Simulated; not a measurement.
Problem. The copernicium ion Cn4+ is in [Rn] 5f14 6d8. Calculated with a radial shooting solver on a logarithmic mesh with Libxc functionals: non-relativistic Kohn-Sham, PBE, spin-polarised, spherical densities, point nucleus. Open shells are filled with parallel spins first. One electron is removed from 6p, 5f, 6s, 6d in turn, with full relaxation. Which removal costs least, and what does each cost?

Solution. 6d 59.923 eV; 6p 103.13 eV; 6s 130.01 eV; 5f 152.03 eV. The 6d electron leaves first.

Timing: 5 timed runs behind this took 0.34 to 0.36 s of wall time each (median 0.34 s), on one thread (processor not recorded).
